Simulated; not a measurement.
Compare A (`[SiH3]O/C=C\S`) with its isomer B (`O/C([SiH3])=C/S`).

Isolated molecules relaxed with PBE0-D4/def2-TZVP; ΔE leaves out vibrations. CCSD(T)/CBS is the MP2 limit (def2-TZVPP, def2-QZVPP) plus CCSD(T) − MP2 in def2-TZVPP, frozen cores. Double bonds are as drawn, so ΔE can hold a change between cis and trans. Functionals use def2-TZVPP. B3LYP here is the variant with VWN-RPA as its local correlation; programs differ in this. One conformer a species, not always the lowest.

Which isomer does CCSD(T)/CBS put lower? Give the gap. (Best estimate.)

Computed: A, by 22.7 kcal/mol.

Give E(B) − E(A) in kcal/mol with B3LYP, PBE0-D4, CCSD/def2-TZVPP, r2SCAN-D4, ωB97M-V, HF/def2-TZVPP, B2PLYP. (Best estimate.)

Computed: B3LYP 24.0, PBE0-D4 20.3, CCSD/def2-TZVPP 23.4, r2SCAN-D4 22.2, ωB97M-V 21.6, HF/def2-TZVPP 27.1, B2PLYP 23.9. None reverses the order clearly.

Largest T1 diagnostic: 0.013.

In def2-TZVPP, CCSD(T) changes the Hartree–Fock value by −4.6 kcal/mol (the triples alone add −0.8 kcal/mol) and MP2 changes it by −4.1 kcal/mol. The D4 term adds −1.0 kcal/mol with B3LYP and −0.5 kcal/mol with PBE0; it sums over pairs of atoms, weighted by their polarisabilities, and B3LYP, whose exchange is more repulsive, gets the larger term.

Wall times of runs on species here (11 atoms): PBE0-D4/def2-TZVPP single point (2 runs), 3.5 to 3.7 s each; B97M-V/def2-TZVPP single point, 9 s; PBE0-D4/def2-TZVP relaxation (2 runs), 27 to 29 s each; PBE0-D4/def2-TZVP vibrational analysis, 2.8 min. They ran on 4 threads of Arm Neoverse V1. The hosts were shared, so the times are rough. The program was a development build.
